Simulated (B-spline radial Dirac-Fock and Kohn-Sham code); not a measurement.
# Ra⁵⁺: non-radiative channels of the N5 vacancy

System: the Ra⁵⁺ ion in the configuration [Xe] 4f14 5d10 6s2 6p3.

Method: independent-particle rates on relativistic LDA orbitals of the hole state (multipoles up to L = 3, Coulomb Auger matrix elements, transition energies from Dirac-Fock). Computed with a radial B-spline solver. Kinetic energies are configuration averages from the vacuum level; the two-hole energies are estimated from single-hole states.

```
transition  kinetic energy (eV)  width (meV)  share (%)
   N5-N6O2                    –         53.4        1.0
   N5-N7O2                    –          777       14.7
   N5-N6O3                75.10          103        2.0
   N5-N7O3                83.16          752       14.2
   N5-O1O3                110.2         23.6        0.4
   N5-N6O4                165.6         45.9        0.9
   N5-O2O3                    –         24.4        0.5
   N5-N6O5                171.4          679       12.8
   N5-N7O4                173.3          691       13.1
   N5-N7O5                179.5         1270       24.0
   N5-O1O4                197.8         20.4        0.4
   N5-O1O5                203.7         91.0        1.7
   N5-N7P1                224.8          148        2.8
   N5-N7P2                242.6         67.8        1.3
   N5-N7P3                250.5         67.8        1.3
   N5-O2O5                    –         70.9        1.3
   N5-O3O5                302.9         96.0        1.8
   N5-O4O5                390.5         91.0        1.7
   N5-O5O5                396.5          102        1.9
```

A dash stands for an energy that rests on an unreliable hole state.

Coster-Kronig rates are the weakest part of this model and often come out 1.5 to 2.5 times too large. The listed channels hold 98 % of the non-radiative rate. Summed by principal shells, of 5.29 eV in all: NNO 82.6 %, NOO 10.8 %, NNP 5.9 %, NOP 0.7 %.
